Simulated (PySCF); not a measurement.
# Rn³⁺ (radon, charge +3) across methods

[Xe] 4f14 5d10 6s2 6p3, high-spin 4S determinant. Computed with PySCF 2.14 in ANO-RCC-VTZP, with scalar relativity by spin-free X2C-1e.

| method | E (hartree) | mean ε 6s α (eV) | mean ε 6s β (eV) | mean ε 6p α (eV) | Σ⟨r²⟩ (bohr²) | ⟨S²⟩ |
| --- | --- | --- | --- | --- | --- | --- |
| r2SCAN | -23559.37 | -52.607 | -49.288 | -36.228 | 48.47 | 3.752 |
| PBE0 | -23559.19 | -54.142 | -50.548 | -37.180 | 48.48 | 3.751 |
| LDA | -23545.57 | -51.897 | -49.971 | -35.821 | 48.46 | 3.751 |
| PBE | -23559.57 | -51.682 | -49.404 | -35.703 | 48.51 | 3.751 |
| TPSSh | -23558.47 | -52.770 | -49.679 | -36.359 | 48.52 | 3.751 |
| TPSS | -23558.52 | -51.799 | -49.197 | -35.779 | 48.53 | 3.751 |
| UHF | -23552.88463 | -60.357 | -52.481 | -40.697 | 48.79 | 3.753 |

(1) Estimate the same row for PBEsol.

Spin-orbit coupling, which splits the p, d and f shells strongly at this Z, is absent. Spin-orbit coupling is strong in this species (close to jj coupling), so the high-spin LS determinant is a model state, not a physical level.

## Answers

(1) E (hartree) = -23552.85; mean ε 6s α (eV) = -51.756; mean ε 6s β (eV) = -49.465; mean ε 6p α (eV) = -35.752; Σ⟨r²⟩ (bohr²) = 48.45; ⟨S²⟩ = 3.751.
